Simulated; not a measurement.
Two structures of CH7FOSi, singlet, reached by relaxing down either side of one saddle point (PBE0-D4/def2-TZVP). Energies are electronic, without zero-point energy. Basis: def2-TZVPP and def2-QZVPP; cores frozen in the correlated methods. Extrapolation: Hartree–Fock as exp(−7.88 √X), correlation as X^−2.97. First:

```
11
angstrom
Si -0.1145 -0.5130 -0.8658
O 1.0756 0.6507 -0.6871
H 0.5037 -1.7476 -1.4201
H -1.1302 -0.0265 -1.8380
C -0.8260 -0.7720 0.8209
H 0.9962 1.7000 0.5953
F 0.8586 2.2524 1.3464
H 1.5582 0.9328 -1.4657
H -0.0676 -1.1550 1.5072
H -1.6483 -1.4906 0.7809
H -1.2056 0.1688 1.2258
```

Second:

| atom | x (Å) | y (Å) | z (Å) |
| --- | --- | --- | --- |
| Si1 | -0.5633 | 0.0566 | -1.0804 |
| O2 | 1.3427 | 1.2013 | 1.5284 |
| H3 | -1.0009 | -0.4257 | -2.4152 |
| H4 | -1.3877 | 1.2224 | -0.6775 |
| C5 | -0.5702 | -1.2854 | 0.1898 |
| H6 | 1.6238 | 1.1783 | 0.6080 |
| F7 | 0.9472 | 0.6017 | -1.2795 |
| H8 | 1.3395 | 2.1300 | 1.7688 |
| H9 | 0.0511 | -2.1280 | -0.1220 |
| H10 | -1.5894 | -1.6526 | 0.3405 |
| H11 | -0.1927 | -0.8987 | 1.1390 |

Q: Which bonds change from the first to the second?

A: CH₆OSi ([CH3][SiH2][OH]) + HF → CH₅FSi ([CH3][SiH2][F]) + H₂O; bonds formed: Si1–F7, O2–H6; bonds broken: Si1–O2, H6–F7.

Q: Give the saddle point's structure and its height above each. (Judge from chemistry; the value comes from the calculation.)

A: The calculation gives: 28.80 kcal/mol above the first and 34.75 kcal/mol above the second (CCSD(T) at an estimated basis limit (MP2 extrapolated from triple and quadruple zeta, plus CCSD(T) − MP2 in triple zeta)).
Si1  (-0.234, 0.249, -0.572)
O2  (0.930, 1.012, 0.651)
H3  (0.350, -0.435, -1.752)
H4  (-1.525, 0.962, -0.683)
C5  (-0.647, -1.212, 0.551)
H6  (1.148, 1.692, -0.164)
F7  (0.584, 1.859, -1.317)
H8  (1.645, 0.463, 0.985)
H9  (0.216, -1.853, 0.758)
H10  (-1.387, -1.836, 0.038)
H11  (-1.081, -0.901, 1.505)
(Å)

The T1 diagnostic stays at or below 0.012.

Steps of this kind, hydrogen fluoride cutting a network bond, underlie vapour etching and the fluorination step of atomic layer etching.

Labels in which every atom is bracketed show which atoms are joined, not bond orders.

For scale, one of the runs: CCSD(T)/def2-TZVPP, 233 basis functions, launched by `dft run in.yaml --threads 4 --pin off --events-out ev --progress --plain --max-ram 9574MiB`. Time: 94 s of wall clock on 4 CPU threads of an Arm Neoverse V1; the host was shared. Peak host memory: 4.2 GiB.
